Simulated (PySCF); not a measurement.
This PySCF input asks for the NMR shieldings of SMILES [BH3-][N@H+](C)[Si](C)(C)[SiH3], C3H16BNSi2; the geometry comes from GFN2-xTB.

```python
import basis_set_exchange as bse
import numpy as np
from pyscf import gto, dft
from pyscf.prop import nmr

atoms = """
B    -1.913553    0.877338   -0.720005
N    -1.109585   -0.247681    0.177034
C    -1.422969   -0.066944    1.588823
Si    0.668694   -0.256326   -0.213764
C     0.770720   -1.195719   -1.871145
C     1.456890   -1.406108    1.104818
Si    1.454980    1.931346   -0.154633
H    -3.073241    0.742643   -0.472559
H    -1.664908    0.644996   -1.864363
H    -1.485085    1.941865   -0.375092
H    -1.544755   -1.110516   -0.134546
H    -1.015349   -0.872243    2.203562
H    -1.005882    0.880781    1.923772
H    -2.502751   -0.023679    1.725396
H     1.793841   -1.226208   -2.233550
H     0.169847   -0.701900   -2.628114
H     0.423049   -2.224244   -1.793774
H     2.469568   -1.658260    0.807124
H     0.916762   -2.342260    1.230933
H     1.522259   -0.927564    2.077787
H     1.188887    2.692385   -1.370999
H     0.976513    2.690385    1.006064
H     2.921314    1.884896   -0.002690
"""
names = dict.fromkeys(["B", "N", "C", "Si", "H"], "pcSseg-1")
basis = {el: gto.basis.parse(bse.get_basis(n, elements=[el], fmt="nwchem")) for el, n in names.items()}
mol = gto.M(atom=atoms, basis=basis, charge=0, verbose=0)
mf = dft.RKS(mol, xc="PBE0")
mf.grids.level = 2
mf.grids.alignment = dft.numint.BLKSIZE   # the property module wants whole blocks of grid points
mf.conv_tol = 1e-9
mf.kernel()

calc = nmr.RKS(mf)   # GIAO
C = mf.mo_coeff
Co = C[:, mf.mo_occ > 0]
resp = mf.gen_response(singlet=True, hermi=2)
def vind(x):   # induced exchange potential for any number of trial vectors
    d = np.einsum("pi,xij,qj->xpq", C, 2 * x.reshape(-1, C.shape[1], Co.shape[1]), Co, optimize=True)
    return np.einsum("xpq,pi,qj->xij", resp(d - d.transpose(0, 2, 1)), C, Co, optimize=True).ravel()
mo1, _ = nmr.rhf.solve_mo1(calc, with_cphf=vind)
sigma = calc.kernel(mo1)
for i, s in enumerate(sigma):   # ppm
    w = np.linalg.eigvalsh((s + s.T) / 2)
    print("%2d %-2s iso %8.1f  s11 %8.1f  s22 %8.1f  s33 %8.1f" % (i, mol.atom_pure_symbol(i), w.mean(), *w))
```

Problem. What does it print?

Solution. 
```
 0 B  iso    121.9  s11    103.7  s22    109.0  s33    153.0
 1 N  iso    227.5  s11    202.3  s22    226.1  s33    254.2
 2 C  iso    148.9  s11    123.5  s22    138.2  s33    184.9
 3 Si iso    327.0  s11    294.6  s22    323.6  s33    362.8
 4 C  iso    185.2  s11    177.6  s22    183.5  s33    194.5
 5 C  iso    184.9  s11    176.7  s22    186.3  s33    191.6
 6 Si iso    470.4  s11    458.2  s22    469.7  s33    483.3
 7 H  iso     29.7  s11     26.3  s22     27.7  s33     35.1
 8 H  iso     29.6  s11     26.0  s22     27.9  s33     35.0
 9 H  iso     30.1  s11     26.2  s22     29.3  s33     34.8
10 H  iso     30.4  s11     24.9  s22     26.1  s33     40.1
11 H  iso     29.4  s11     23.6  s22     29.0  s33     35.6
12 H  iso     29.4  s11     25.5  s22     28.2  s33     34.5
13 H  iso     29.0  s11     24.2  s22     26.7  s33     35.9
14 H  iso     31.6  s11     27.2  s22     28.5  s33     39.0
15 H  iso     30.5  s11     25.2  s22     29.0  s33     37.3
16 H  iso     31.4  s11     27.2  s22     29.0  s33     38.0
17 H  iso     31.6  s11     27.4  s22     28.7  s33     38.9
18 H  iso     31.5  s11     27.6  s22     29.0  s33     38.0
19 H  iso     31.2  s11     27.0  s22     29.3  s33     37.4
20 H  iso     28.0  s11     24.3  s22     25.9  s33     33.6
21 H  iso     27.9  s11     24.2  s22     26.7  s33     32.9
22 H  iso     28.5  s11     24.8  s22     26.2  s33     34.3
```

These numbers come from an equivalent density-fitted implementation of the same equations, which agrees with the script to about 0.01 ppm for H and up to a few tenths of a ppm for heavy atoms, so last digits may differ.

Size and cost of the density-fitted run: 213 basis functions, 48 s wall time on 1 thread of an Arm Neoverse V2, shared host; peak memory 1 GiB.
